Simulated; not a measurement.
Consider the ligand exchange at a Ti–N bond: `CC(C)[NH][Ti]([Cl])([Cl])[Cl]` + HCl → `[Cl][Ti]([Cl])([Cl])[Cl]` + `CC(C)N`.

Computed with an electronic-structure code on PBE0-D4/def2-TZVP structures; ΔE is electronic, products minus reactants. CCSD(T)/CBS is the MP2 limit (def2-TZVPP, def2-QZVPP) plus CCSD(T) − MP2 in def2-TZVPP, frozen cores. This one scheme is used for every species. DFT in def2-TZVPP. B3LYP here is the variant with VWN-RPA as its local correlation; programs differ in this. For Ti outer-core shells are correlated without core-valence functions, which leaves a few kJ/mol of doubt a bond. Scalar relativity is left out up to krypton. One conformer a species, not always the lowest.

`CC(C)[NH][Ti]([Cl])([Cl])[Cl]`:

Cartesian coordinates in Å:
```
C -0.130 0.878 1.276
C 0.430 0.780 -0.130
C -0.469 1.471 -1.144
N 0.634 -0.612 -0.512
Ti 0.132 -2.240 0.160
Cl 1.057 -2.542 2.130
Cl -2.056 -2.259 0.370
Cl 0.818 -3.721 -1.296
H -0.240 1.926 1.560
H -1.117 0.410 1.336
H 0.528 0.396 2.001
H 1.415 1.267 -0.141
H -1.458 1.005 -1.151
H -0.585 2.528 -0.891
H -0.054 1.409 -2.153
H 1.096 -0.695 -1.415
```

HCl:

Cartesian coordinates in Å:
```
Cl 0.226 0.331 -0.498
H -0.226 -0.331 0.498
```

`[Cl][Ti]([Cl])([Cl])[Cl]`:

Z-matrix (Å, degrees):
```
Ti
Cl 1 2.162
Cl 1 2.162 2 109.5
Cl 1 2.162 2 109.5 3 120.0
Cl 1 2.162 2 109.5 3 -120.0
```

`CC(C)N`:

Cartesian coordinates in Å:
```
C -0.449 -1.267 0.347
C 0.299 0.044 0.197
C 0.345 0.494 -1.251
N -0.380 1.066 0.986
H -0.478 -1.589 1.392
H -1.480 -1.154 0.000
H 0.031 -2.059 -0.233
H 1.337 -0.119 0.534
H 0.847 -0.249 -1.875
H 0.887 1.438 -1.355
H -0.669 0.643 -1.631
H -0.403 0.804 1.964
H 0.114 1.948 0.926
```

Question: Is it downhill or uphill in electronic energy at CCSD(T)/CBS, and by how much? (An estimate is asked.)

Answer: the program gave: Downhill: ΔE = -40.6 kJ/mol.

Question: What do these levels give: PBE0-D4, B3LYP-D4, CAM-B3LYP-D4, ωB97X-V, revPBE, r2SCAN0, LC-ωPBE, CCSD/def2-SVP, MP2/def2-TZVPP, MP2/def2-QZVPP, SCS-MP2/def2-QZVPP, CCSD/CBS(def2)? (Estimate.)

Answer: The calculation gave: PBE0-D4 -50.2, B3LYP-D4 -48.0, CAM-B3LYP-D4 -45.2, ωB97X-V -45.4, revPBE -67.4, r2SCAN0 -57.6, LC-ωPBE -49.0, CCSD/def2-SVP -17.3, MP2/def2-TZVPP -41.9, MP2/def2-QZVPP -43.4, SCS-MP2/def2-QZVPP -43.7, CCSD/CBS(def2) -39.9 kJ/mol.

Largest T1 diagnostic among the species: 0.025, so the coupled-cluster value is less sure than usual.

In def2-TZVPP, CCSD(T) changes the Hartree–Fock value by +22.1 kJ/mol (the triples alone add −0.7 kJ/mol) and MP2 changes it by +19.6 kJ/mol. From BLYP to BHLYP (50 % exact exchange), in def2-TZVPP and without D4, ΔE moves by +7.3 kJ/mol. The D4 term adds +15.3 kJ/mol with B3LYP and +9.6 kJ/mol with PBE0; it sums over pairs of atoms, weighted by their polarisabilities, and B3LYP, whose exchange is more repulsive, gets the larger term.

Wall-clock times of runs on species here (2 to 16 atoms): CCSD(T)/def2-QZVPP single point, 0.95 s on 2 threads; LC-wPBE/def2-TZVPP single point (3 runs), 2 to 20 s each on 4 to 5 threads, plus one NVIDIA H100 GPU for one of the runs; CAM-B3LYP-D4/def2-TZVPP single point (4 runs), 0.25 to 16 s each on 2 to 5 threads, plus one NVIDIA H100 GPU for one of the runs; wB97X-V/def2-TZVPP single point (4 runs), 0.6 to 15 s each on 2 to 5 threads, plus one NVIDIA H100 GPU for one of the runs; MP2/def2-QZVPP single point (3 runs), 16 to 19 s each on 4 to 5 threads, plus one NVIDIA H100 GPU for one of the runs; PBE0-D4/def2-TZVP vibrational analysis (4 runs), 1.5 s to 4.6 min each on 2 to 5 threads, plus one NVIDIA H100 GPU for one of the runs. They ran on AMD EPYC 7R13 or Arm Neoverse V2 (where recorded). Some hosts and some GPUs were shared with other jobs. The program was a development build.
